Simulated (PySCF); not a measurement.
Family: organo-tetrel cages (RE)4S6. Isolated molecules, 0 K electronic values unless said otherwise. Each species was relaxed from one start; no search for lower structures was made at this level. In the def2 sets, heavy atoms carry core potentials.

The LUMO from two functionals at the same geometries (PBE-D3(BJ)/def2-SVP), both in PySCF: PBE-D3(BJ)/def2-SVP and PBE0-D3(BJ)/def2-SVP. 

| species | PBE-D3(BJ)/def2-SVP (eV) |
|---|---|
| (CH3Si)4S6 | -1.56 |
| (C6H5Si)4S6 | -2.04 |
| (CH3Ge)4S6 | -1.82 |
| (C6H5Sn)4S6 | -2.66 |

Question: What does PBE0-D3(BJ)/def2-SVP give for each?

Answer: 
- (CH3Si)4S6: -0.93
- (C6H5Si)4S6: -1.28
- (CH3Ge)4S6: -1.00
- (C6H5Sn)4S6: -1.97
Over these rows, drawn at random from the members with no instability flagged (it was tested for open shells, ions and some series alone), PBE minus PBE0-D3(BJ): mean -0.73 eV, from -0.82 eV to -0.63 eV.
